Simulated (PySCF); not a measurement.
System: C₄H₈N, charge 0, multiplicity 2. It need not be the lowest isomer of its formula. 
Coordinates optimised at B3LYP-D3(BJ)/def2-TZVP (unnamed code):
```xyz
13

C     -1.4797     0.2249     0.2610
C     -0.5610    -1.0190     0.1979
C      0.6640    -0.0828     0.2497
C     -0.2834     1.1057    -0.1700
N      1.7601    -0.3669    -0.6019
H     -1.7959     0.4481     1.2803
H     -2.3548     0.2338    -0.3866
H     -0.6063    -1.5134    -0.7729
H     -0.6584    -1.7652     0.9855
H      0.9935     0.0891     1.2849
H     -0.1285     2.0610     0.3292
H     -0.2507     1.2494    -1.2498
H      2.4410     0.3931    -0.4893
```
Charge 0, spin multiplicity 2.

Dispersion corrections to the total energy (kcal/mol) from the dftd3 and dftd4 libraries through PySCF: D3(BJ) without and D4 with the three-body term, each with the damping fitted for the functional named.

| functional | D3(BJ) | D4 |
|---|---|---|
| B3LYP | -10.13 | -8.86 |
| PW6B95 | -2.67 | -4.80 |
| BHLYP | -7.62 | -5.97 |
| revPBE | -15.88 | (withheld) |
| B2GP-PLYP | (withheld) | -2.28 |
| PBE | -6.07 | (withheld) |
| BLYP | -12.51 | -12.62 |

**Question.** Complete the blanks.

**Answer.** 
- revPBE, D4: -19.89
- B2GP-PLYP, D3(BJ): -3.15
- PBE, D4: -5.56
